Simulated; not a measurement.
The numbers below are computed, except where a source is named.
Species: Co21+. Configuration: [He] 2s2 2p1.75 3d0.25 (fractional occupations, a model configuration).

Code: a radial shooting solver on a logarithmic mesh with Libxc functionals. Model: scalar-relativistic Kohn-Sham, PBE, spin-polarised, spherical densities, point nucleus; open shells are filled with parallel spins first.

Energy parts (eV):
part                      energy
total                 -27427.768
kinetic                27890.388
electron-nucleus      -57497.060
Hartree                 2943.955
exchange-correlation    -765.051

Orbitals (lengths in bohr, moments of r in powers of bohr; r(90%) holds 90 % of the orbital's charge):
orbital,occ.,eigenvalue (eV),r(90%),<r^2>,<r^4>
1s up,1,-8809.881,0.0999,0.004208,0.00004525
1s down,1,-8799.107,0.0997,0.004197,0.00004501
2s up,1,-1889.577,0.363,0.06589,0.007246
2s down,1,-1868.700,0.365,0.06646,0.007382
2p up,1.75,-1801.796,0.329,0.05040,0.004862
2p down,0,-1777.499,0.331,0.05096,0.004983
3s up,0,-777.0893,0.813,0.3597,0.1869
3s down,0,-768.2889,0.815,0.3611,0.1886
3p up,0,-748.9220,0.793,0.3331,0.1662
3p down,0,-739.8637,0.795,0.3349,0.1682
3d up,0.25,-718.4560,0.704,0.2483,0.1006
3d down,0,-708.6799,0.708,0.2513,0.1029

The highest occupied level is 3d up at -718.46 eV. The configuration is held as typed, so some empty levels lie below it. Summed over all electrons, <r^2> = 0.2910 bohr^2, which gives a Langevin (diamagnetic) susceptibility term of -0.23 x 10^-6 cm^3/mol. Spin moment in Bohr magnetons: 2.

Cost: the calculation behind this took 0.11 s (wall time) on one thread (processor not recorded).
